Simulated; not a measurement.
Effect of the nuclear size on neutral bohrium, [Rn] 5f14 6d5 7s2. Calculated with a radial shooting solver on a logarithmic mesh with Libxc functionals: Dirac Kohn-Sham, PBE, spin-unpolarised, spherical densities, finite nucleus; open shells fill j = l - 1/2 first; Fermi nuclear charge, rms radius 5.97 fm. The rms radius is varied about that value; shifts are against it.

rms radius (fm)  total energy shift (eV)  density at nucleus (e/bohr^3)  1s1/2 shift (meV)  2s1/2 shift (meV)  6s1/2 shift (meV)  6p1/2 shift (meV)  7s1/2 shift (meV)  6d5/2 shift (meV)  7p1/2 (empty) shift (meV)
5.1789                              -403                      2.524e+07            -147000             -29500               -125              -9.74              -10.6               5.15                       1.23
5.7105                              -135                      2.329e+07             -49100              -9850              -41.5              -3.26              -3.52               1.72                      0.411
5.9733                                 0                      2.244e+07              0.000              0.000              0.000              0.000              0.000              0.000                      0.000
6.2421                               139                      2.165e+07              50700              10100               42.8               3.38               3.63              -1.77                     -0.424
6.6423                               347                      2.056e+07             127000              25400                107               8.48               9.07              -4.43                      -1.06

Slopes of the eigenvalues against <r^2> in GHz/fm^2, as finite differences over the two radii next to the reference (eigenvalue slopes, not the field-shift constants of lines): 1s1/2 3800000, 2s1/2 761000, 6s1/2 3210, 6p1/2 253, 7s1/2 272, 6d5/2 -133, 7p1/2 (empty) -31.8.

Cost: 5 timed runs behind this took 0.22 s of wall time each, on one thread (processor not recorded).
